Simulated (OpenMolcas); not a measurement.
## Cm4+: effect of correlating more closed shells

- Program: OpenMolcas
- Basis: ANO-RCC-VTZP [9s8p6d4f2g1h]
- Scalar Hamiltonian: DKH2, point nucleus
- Active space: 6 electrons in 7 orbitals (5f)
- State averaging: 2S+1 = 7 even, 7 roots; 2S+1 = 5 even, 140 roots (105 in the spin-orbit step); 2S+1 = 3 even, 259 roots kept (CI in the orbitals of an earlier block, 141 in the spin-orbit step); 2S+1 = 1 even, 232 roots kept (CI in the orbitals of an earlier block, 47 in the spin-orbit step)
- Spin-orbit coupling: state interaction with AMFI integrals over the reference wave functions, term energies averaged over their components

Methods on the same reference wave functions:
A. CASSCF
B. MS-CASPT2, IPEA 0.25 Eh, imaginary shift 0.1 Eh (closed shells correlated: 6s 6p)
C. MS-CASPT2, IPEA 0.25 Eh, imaginary shift 0.1 Eh (closed shells correlated: 5d 6s 6p)

Energies in cm-1 above 5f6 7F1.

| Level | A | B | C |
| --- | --- | --- | --- |
| 5f6 7F1 [62 %] | 0.0 | 0.0 | 0.0 |
| 5f6 7F2 | 3252 | 3770 | 3680 |
| 5f6 7F3 | 6144 | 6820 | 6680 |
| 5f6 7F4 | 8752 | 9450 | 9270 |
| 5f6 7F5 | 10985 | 11600 | 11390 |
| 5f6 7F6 [69 %] | 12571 | 12940 | 12710 |
| 5f6 5D2(1) [66 %] | 25909 | 23880 | 23920 |
| 5f6 5L7 [56 %] | 28605 | 28730 | 27160 |
| 5f6 5G2(1) [61 %] | 29147 | 26840 | 26540 |
| 5f6 5D3(1) [64 %] | 31589 | 29230 | 29180 |
| 5f6 5L8 | 32440 | 33180 | 31420 |

A puts 5f6 7F0 [53 %] lowest. B puts 5f6 7F0 [41 %] lowest. C puts 5f6 7F0 [43 %] lowest.

Between B and C the level of the table that moves most is 5f6 5L8, by 1800 cm-1 (lowest in C, highest in B). Moves below CASPT2's spread within the term are not significant.

From A to B the spin-free energies of the other terms of 5f6 shown, above 7F, scale by factors of 0.84 to 1.00.

The lowest spin-free term lies below A's lowest term by 0.465 hartree in B, 0.999 hartree in C.

What an inner shell adds also hangs on whether the basis holds functions to correlate it.

CASPT2 breaks the degeneracy within a term, and the mean is taken; among the terms shown or strongly mixed into the levels shown the widest spread is 220 cm-1 (5f6 3K(1), B). High states are left out of the spin-orbit mixing, so the order of close 5f levels may be wrong. Without dynamic correlation excited terms often stand tens of per cent too high (terms of higher spin than the ground term too low), and those without a measured partner can miss by more than the paired ones (holds for A). Blocks of more than 70 roots (2S+1 = 5 even, 3 even) ran without multistate coupling (holds for B; C). Levels of configurations outside the active space are missing. The table leaves out levels that lie high or whose names do not pair safely across all columns.

A share in square brackets marks a mixed level and gives the weight of the term that names it, the lowest over the columns. A number in round brackets counts repeated terms of one configuration in the order of the reference energies.

Run times: 3 timed runs behind this needed 6.3 to 8.9 min of wall time each, on one thread (processor not recorded).
